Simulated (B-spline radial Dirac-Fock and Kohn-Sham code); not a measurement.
**Subshell cross sections of U³⁺, photon energy 377 eV**

System: uranium as U³⁺ in the configuration [Rn] 5f3.

Level of theory: Dirac-Hartree-Slater photoionisation with all multipoles and Dirac-Fock thresholds; a B-spline atomic structure program. The asymmetry parameter β is from the dipole term alone. Kinetic energies are from the vacuum level. Open shells are spread statistically over j, without multiplet splitting.

The last column is dσ/dΩ = σ/(4π) · [1 + β P₂(cos θ)] at θ = 0° from the polarisation vector of linearly polarised light.

```csv
subshell,electrons,binding (eV),kinetic (eV),σ (kb),β,dσ/dΩ (kb/sr)
O1 (5s),2,357.6,19.41,49.9,0.59,6.32
O2 (5p1/2),2,291.0,86.05,52.0,0.34,5.56
O3 (5p3/2),4,237.0,140.0,180,-0.22,11.1
O4 (5d3/2),4,136.3,240.7,84.4,-0.78,1.48
O5 (5d5/2),6,128.2,248.8,150,-0.37,7.47
O6 (5f5/2),1.29,30.14,346.9,36.6,0.16,3.37
O7 (5f7/2),1.71,29.38,347.6,49.9,0.22,4.85
P1 (6s),2,78.87,298.1,15.9,1.22,2.81
P2 (6p1/2),2,57.32,319.7,10.3,0.03,0.839
P3 (6p3/2),4,47.73,329.3,38.0,0.33,4.03
```

Branching ratios of the spin-orbit partners (statistical value in brackets): 5p 3.46 (2.00), 5d 1.77 (1.50), 5f 1.36 (1.33), 6p 3.71 (2.00).

Values without a named source are computed, but for edge energies of neutral atoms, which are taken from tables.
